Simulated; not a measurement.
Spin states of [ZnH]+ ([ZnH+]). Each multiplicity (1, 3) was relaxed separately from this start (or a copy with other small noise):

```xyz
2

Zn     0.5165     0.1211    -0.5275
H     -0.5165    -0.1211     0.5275
```

Charge 1. Energies are electronic, without zero-point terms. Only these multiplicities were tried. The multiplicity alone is fixed; the spatial state is the one that the search reached.

Results with PBE/def2-TZVP (unrestricted):

| state | ΔE (kcal/mol) | <S²> | point group | bonding | Hessian |
|---|---|---|---|---|---|
| singlet | 0.0 | 0.00 | C∞v | same bonds | minimum |
| triplet | 56.0 | 2.00 | C∞v | complex of Zn + H (closest contact Zn···H 3.0 Å, total charge +1) | minimum |

- singlet: Bonds (Å): Zn1–H2 1.541.
- triplet: Shortest distance (Å): Zn1···H2 3.00.

triplet: Which piece holds the charge and spin is not read from the run.
